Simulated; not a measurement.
Results of a calculation; reference values are marked as such.
Fl I, 114 electrons, occupied as [Rn] 5f14 6d10 7s2 7p2 (a chosen configuration; the ground configuration is not known). Code: a radial shooting solver on a logarithmic mesh with Libxc functionals. Model: scalar-relativistic Kohn-Sham, LDA (Slater exchange, Perdew-Zunger correlation), spin-polarised, spherical densities, point nucleus; open shells are filled with parallel spins first (spin-orbit coupling, left out, can overturn this in heavy ions).

Local quantities along the radius. ELF = 1/(1 + alpha^2) is the electron localisation function; alpha = (tau - tau_W)/tau_unif compares the Pauli kinetic energy density with that of the uniform gas (summed over spins); -r V(r) is the screened charge that the Kohn-Sham potential of spin up presents (atomic units); r v_xc is r times the local exchange-correlation potential of spin up (hartree bohr); 4 pi r^2 rho is in e/bohr. tau is taken from the large components.

r (bohr)	ELF	alpha	-r V(r)	r v_xc	4 pi r^2 rho
0.001168	1.000	0.01961	112.9	-0.2016	91.87
0.001622	0.999	0.02850	112.4	-0.2446	118.3
0.002233	0.998	0.04398	111.9	-0.2915	145.2
0.0031	0.994	0.07525	111.1	-0.3423	169.3
0.00427	0.980	0.1423	110.0	-0.3908	182.6
0.005927	0.912	0.3100	108.6	-0.4342	180.2
0.008228	0.659	0.7189	106.8	-0.4692	163.5
0.01133	0.365	1.319	104.5	-0.5079	150.2
0.01573	0.389	1.253	101.5	-0.5857	165.6
0.02184	0.659	0.7191	97.64	-0.7107	212.8
0.03007	0.755	0.5694	92.97	-0.8250	241.0
0.04174	0.530	0.9423	87.14	-0.8815	210.8
0.05795	0.361	1.330	80.16	-0.9556	192.4
0.0798	0.645	0.7423	72.23	-1.138	234.9
0.1108	0.590	0.8340	63.13	-1.228	211.2
0.1526	0.353	1.355	53.58	-1.262	164.7
0.2118	0.682	0.6835	43.52	-1.474	187.8
0.294	0.482	1.037	33.97	-1.412	116.6
0.4049	0.405	1.212	25.42	-1.382	77.51
0.562	0.637	0.7548	17.58	-1.521	73.06
0.7802	0.444	1.120	11.36	-1.412	40.42
1.074	0.525	0.9514	7.003	-1.333	23.52
1.492	0.546	0.9110	4.020	-1.235	12.66
2.07	0.466	1.072	2.282	-1.089	5.356
2.851	0.407	1.207	1.393	-0.9371	1.911
3.958	0.436	1.138	0.9180	-0.7822	0.6216
5.451	0.332	1.419	0.6267	-0.5996	0.1732
7.567	0.068	3.702	0.3717	-0.3691	0.02461
10.5	0.002	21.15	0.1651	-0.1650	0.001266

On this mesh the ELF has minima near r = 0.013, 0.058, 0.15, 0.34, 0.78 bohr, which separate the shells, and maxima near 0.030 (0.76), 0.094 (0.69), 0.21 (0.68), 0.56 (0.64), 1.3 (0.56), 4.0 (0.44).

Run time: the calculation behind this took 0.55 s of wall time on one thread (processor not recorded).
